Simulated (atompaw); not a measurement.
# Pseudopotential generation for zirconium: PAW (atompaw), PBE, scalar-relativistic.

Input for atompaw 4.2.0.5:

```
Zr 40
GGA-PBE scalarrelativistic loggrid 1500 logderivrange -6 5 276
5 5 4 0 0 0
5 1 0
4 2 2
0 0 0
c
c
c
v
v
c
c
v
v
c
v
2
2.75 2.30 2.00 2.75
n
n
y
0.1
n
custom polynom vanderbiltortho sinc
bessel
1.75
1.85
2.40
2.75
1.95
2.75
PWSCFOUT
UPFDX 0.0125d0 UPFXMIN -7.d0 UPFZMESH 40.d0
END
```

Command:

```bash
atompaw < Zr.input > Zr.log
```

Output (summary file):

```
[... start of the log left out ...]
   Valence                  :     -306.67254953280127

 PAW parameters:
       lmax =            2
         rc =    2.7672162598193153
        irc =         1107
   rc_shape =    2.3118891752654460
    rc_vloc =    2.0159493007277995
    rc_core =    2.7672162598193153
   Vloc: truncated form - Vps(r)=A.sin(qr)/r for r<rc
   Projector type: polynomial pseudization + Vanderbilt ortho.
   Sinc^2 compensation charge shape zeroed at   2.3119E+00

 Number of basis functions     6
 No.   n  nodes  l      Energy         Cp coeff         Occ
  1    4    3    0   -0.4006041E+01 -0.2739522E+01  0.2000000E+01
  2    5    4    0   -0.3262980E+00 -0.3555645E+03  0.2000000E+01
  3    4    2    1   -0.2385890E+01 -0.9678407E+00  0.6000000E+01
  4    5    3    1   -0.1079888E+00  0.5041100E+02  0.0000000E+00
  5    4    1    2   -0.2645241E+00 -0.1047398E+02  0.2000000E+01
  6  999    2    2    0.1000000E+00 -0.5647362E+00  0.0000000E+00

 Eigenvalues of overlap operator (in the basis of projectors):
    1       -3.85998510E+00
    2        1.93462874E-02
    3        1.48507536E+00
    4        1.72071194E+01
    5        2.29947581E+02
    6        1.68877309E+03

The overlap operator has at least one negative eigenvalue!
It might be not positive definite...
Program is stopping.
This probably means that your projectors are too similar
or that your PAW basis is incomplete.
Advice: try to change your input parameters (f.i. : reference energies).
```

The run stopped because the overlap operator built from these waves and projectors is not positive definite.

The run took about 4.8 s on one core of a shared server CPU.
